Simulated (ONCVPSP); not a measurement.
**Pseudopotential generation for Ni: ONCV, LDA (Perdew-Zunger), scalar-relativistic.**

The input file (ONCVPSP 4.0.1):

```
# ATOM AND REFERENCE CONFIGURATION
# atsym  z   nc   nv     iexc    psfile
  Ni 28.00    5    2        3      upf
#
#   n    l    f
    1    0    2.00
    2    0    2.00
    2    1    6.00
    3    0    2.00
    3    1    6.00
    3    2    8.00
    4    0    2.00
#
# PSEUDOPOTENTIAL AND OPTIMIZATION
# lmax
    2
#
#   l,   rc,      ep,       ncon, nbas, qcut
    0    1.80    0.00    3    8    3.10
    1    1.60    0.24    4    9    6.00
    2    1.50    0.00    4    8   10.90
#
# LOCAL POTENTIAL
# lloc, lpopt,  rc(5),   dvloc0
    4    5    1.00    6.00
#
# VANDERBILT-KLEINMAN-BYLANDER PROJECTORs
# l, nproj, debl
    0    2    2.00
    1    2    1.20
    2    2    2.20
#
# MODEL CORE CHARGE
# icmod, fcfact, rcfact
    3    2.00    1.20
#
# LOG DERIVATIVE ANALYSIS
# epsh1, epsh2, depsh
   -2.00    5.00    0.02
#
# OUTPUT GRID
# rlmax, drl
    6.00    0.01
#
# TEST CONFIGURATIONS
# ncnf
    4
# nvcnf
#   n    l    f
    2
    3    2    8.00
    4    0    1.00
#
    2
    3    2    8.00
    4    0    0.00
#
    2
    3    2    7.00
    4    0    0.00
#
    2
    3    2    6.00
    4    0    0.00
#
```

Command:

```bash
oncvpsp.x < Ni.dat > Ni.out
```

Resulting log (shortened: citation, most of the input echo, consistency checks and plot data are left out):

```
ONCVPSP  (Optimized Norm-Conservinng Vanderbilt PSeudopotential)
scalar-relativistic version 4.0.1

#   n    l    f        energy (Ha)
    1    0    2.00    -3.0116582E+02
    2    0    2.00    -3.6008484E+01
    2    1    6.00    -3.1022567E+01
    3    0    2.00    -4.0607354E+00
    3    1    6.00    -2.6186387E+00
    3    2    8.00    -3.3581159E-01
    4    0    2.00    -2.1557293E-01

Reference configufation results
  iterations    33
  all-electron total energy (Ha)   -1.51805612D+03

Begin loop to  construct optimized pseudo wave functions
and semi-local pseudopoentials for all angular momenta

   Wellstate for l =  0  n =  6
     eigenvalue =   1.7844
     asymptotic potential =   2.2844
     half-point radius =  4.3807

Calculating optimized projector #   1

 for l=   0

    Fraction of norm inside rc  0.174788
    Optimizing pswf for qcut=   3.09 a_B^-1,  ecut=   4.78 Ha
    Residual kinetic energy error=  1.38D-03 Ha

    Energy error per electron        Cutoff
         Ha          eV             Ha
         0.01000     0.27211        3.09
         0.00100     0.02721        5.31
         0.00010     0.00272       24.41
         0.00001     0.00027       58.20

Calculating optimized projector #   2

 for l=   0

    Fraction of norm inside rc  0.114686
    Optimizing pswf for qcut=   3.09 a_B^-1,  ecut=   4.78 Ha
    Residual kinetic energy error=  1.80D-02 Ha

    Energy error per electron        Cutoff
         Ha          eV             Ha
         0.01000     0.27211        5.30
         0.00100     0.02721       18.96
         0.00010     0.00272       78.22

   Wellstate for l =  1  n =  4
     eigenvalue =   0.2400
     asymptotic potential =   0.7400
     half-point radius =  2.9824

   Wellstate for l =  1  n =  5
     eigenvalue =   1.4400
     asymptotic potential =   1.9400
     half-point radius =  3.4765

Calculating optimized projector #   1

 for l=   1

    Fraction of norm inside rc  0.127312
    Optimizing pswf for qcut=   5.99 a_B^-1,  ecut=  17.96 Ha
    Residual kinetic energy error=  1.39D-03 Ha

    Energy error per electron        Cutoff
         Ha          eV             Ha
         0.01000     0.27211       12.53
         0.00100     0.02721       20.92
         0.00010     0.00272       99.58
         0.00001     0.00027      130.47

Calculating optimized projector #   2

 for l=   1

    Fraction of norm inside rc  0.136161
    Optimizing pswf for qcut=   5.99 a_B^-1,  ecut=  17.96 Ha
    Residual kinetic energy error=  1.45D-03 Ha

    Energy error per electron        Cutoff
         Ha          eV             Ha
         0.01000     0.27211        6.40
         0.00100     0.02721       27.07
         0.00010     0.00272      129.45
         0.00001     0.00027      163.28

   Wellstate for l =  2  n =  5
     eigenvalue =   1.8642
     asymptotic potential =   2.3642
     half-point radius =  3.6873

Calculating optimized projector #   1

 for l=   2

    Fraction of norm inside rc  0.835089
    Optimizing pswf for qcut=  10.91 a_B^-1,  ecut=  59.50 Ha
    Residual kinetic energy error=  1.76D-06 Ha

    Energy error per electron        Cutoff
         Ha          eV             Ha
         0.01000     0.27211       39.33
         0.00100     0.02721       46.29
         0.00010     0.00272       51.64
         0.00001     0.00027       56.31

Calculating optimized projector #   2

 for l=   2

    Fraction of norm inside rc  0.092439
    Optimizing pswf for qcut=  10.91 a_B^-1,  ecut=  59.50 Ha
    Residual kinetic energy error=  7.51D-06 Ha

    Energy error per electron        Cutoff
         Ha          eV             Ha
         0.01000     0.27211       38.34
         0.00100     0.02721       46.87
         0.00010     0.00272       53.25
         0.00001     0.00027       59.09

Construct Vanderbilt / Kleinmman-Bylander projectors

B matrix Hermiticity error, ll=   0
   1   2   -7.8351E-05

  Orthonormal projector coefficients  6.7154E+00  8.2823E-01

B matrix Hermiticity error, ll=   1
   1   2    5.8970E-05

  Orthonormal projector coefficients -8.5841E+00  2.8631E+00

B matrix Hermiticity error, ll=   2
   1   2   -2.0577E-04

  Orthonormal projector coefficients -1.0850E+01 -3.0232E+00

Model core correction analysis
  based on d2Exc/dn_idn_j

d2excae - all-electron derivatives

   -2.592557D-02   -6.825143D-03
   -6.824109D-03   -2.950206D-02

d2excps - pseudofunction derivatives with no core correction

   -4.539089D-02   -7.881049D-03
   -7.879746D-03   -3.032311D-02

rms 2nd derivative error    9.769878E-03

rmatch, rhocmatch    0.8476   12.9328

Teter function model core charge with specified parameters

d2excps - pseudofunction derivatives with core correction

   -3.918789D-02   -7.741586D-03
   -7.740663D-03   -3.031180D-02

rms 2nd derivative error    6.675042E-03

Pseudoatom total energy  -36.921142

Diagnostic tests using Vanderbilt-Kleinman-Bylander pseudopotentials
  1 or more projectors used as specified by nproj input data

   l    rcore       rmatch      e in        delta e   norm test  slope test

   0   1.8010378   1.8557213  -0.2155729   0.0000167   1.0000414   0.9998224
   0   1.8010378   1.8557213   1.7844271   0.0003637   0.9999864   0.9999864

   1   1.6075378   1.6563462   0.2400000   0.0000114   1.0002161   1.0002161
   1   1.6075378   1.6563462   1.4400000   0.0000258   1.0001360   1.0001360

   2   1.5051626   1.5508626  -0.3358116  -0.0000028   1.0001173   1.0001273
   2   1.5051626   1.5508626   1.8641884   0.0000397   1.0001772   1.0001772

 Testing for bound ghosts
   n   l    E NL Schr. Eq   E Basis Diag.   E Cutoff

   1   0       -0.215556       -0.194368     80.06

       1                       -2.332253    151.48  WARNING - GHOST(-)
   2   1       -0.049305        0.068861    151.48

   3   2       -0.335814       -0.334400    152.23

 Testing for highly-localized positive-energy ghosts
       l    <radius>/rc     E Basis Diag.   E Cutoff

       0        0.810879        1.621559     80.06  WARNING - GHOST(+)

Test configuration 0

   n   l     f        eae           eps        diff
   1   0  2.0000 -301.16582000
   2   0  2.0000  -36.00848393
   2   1  6.0000  -31.02256748
   3   0  2.0000   -4.06073541
   3   1  6.0000   -2.61863868
   3   2  8.0000   -0.33581159   -0.33581443   -2.84D-06
   4   0  2.0000   -0.21557293   -0.21555625    1.67D-05

    Total energies and differences
      AE_ref= -1.51805612D+03  AE_tst= -1.51805612D+03  dif=  0.00D+00
      PS_ref= -3.69211420D+01  PS_tst= -3.69211420D+01  dif= -7.89D-13
      PSP excitation error=  7.89D-13

Test configuration 1

   n   l     f        eae           eps        diff
   1   0  2.0000 -301.50534116
   2   0  2.0000  -36.34081074
   2   1  6.0000  -31.35551859
   3   0  2.0000   -4.39845196
   3   1  6.0000   -2.95674424
   3   2  8.0000   -0.67107991   -0.66962457    1.46D-03
   4   0  1.0000   -0.49657361   -0.49643315    1.40D-04

    Total energies and differences
      AE_ref= -1.51805612D+03  AE_tst= -1.51770330D+03  dif=  3.53D-01
      PS_ref= -3.69211420D+01  PS_tst= -3.65683398D+01  dif=  3.53D-01
      PSP excitation error=  1.77D-05

Test configuration 2

   n   l     f        eae           eps        diff
   1   0  2.0000 -301.89883254
   2   0  2.0000  -36.72305522
   2   1  6.0000  -31.73873544
   3   0  2.0000   -4.78748240
   3   1  6.0000   -3.34604564
   3   2  8.0000   -1.05495113   -1.05057641    4.37D-03

    Total energies and differences
      AE_ref= -1.51805612D+03  AE_tst= -1.51705432D+03  dif=  1.00D+00
      PS_ref= -3.69211420D+01  PS_tst= -3.59197730D+01  dif=  1.00D+00
      PSP excitation error=  4.24D-04

Test configuration 3

   n   l     f        eae           eps        diff
   1   0  2.0000 -302.65057524
   2   0  2.0000  -37.49552245
   2   1  6.0000  -32.50914165
   3   0  2.0000   -5.51503830
   3   1  6.0000   -4.06561885
   3   2  7.0000   -1.74135073   -1.73993125    1.42D-03

    Total energies and differences
      AE_ref= -1.51805612D+03  AE_tst= -1.51566527D+03  dif=  2.39D+00
      PS_ref= -3.69211420D+01  PS_tst= -3.45338167D+01  dif=  2.39D+00
      PSP excitation error=  3.52D-03

Test configuration 4

   n   l     f        eae           eps        diff
   1   0  2.0000 -303.52747565
   2   0  2.0000  -38.39961208
   2   1  6.0000  -33.41093113
   3   0  2.0000   -6.34036901
   3   1  6.0000   -4.88105391
   3   2  6.0000   -2.52747025   -2.53031878   -2.85D-03

    Total energies and differences
      AE_ref= -1.51805612D+03  AE_tst= -1.51353869D+03  dif=  4.52D+00
      PS_ref= -3.69211420D+01  PS_tst= -3.24062903D+01  dif=  4.51D+00
      PSP excitation error=  2.57D-03
```

Note: ghosts flagged at negative energy: p at -63.5 eV; GHOST(+) flagged for s at 44.1 eV. A true bound ghost makes a file unfit for plane-wave use.

The run took about 3.1 s on one core of a shared server CPU.
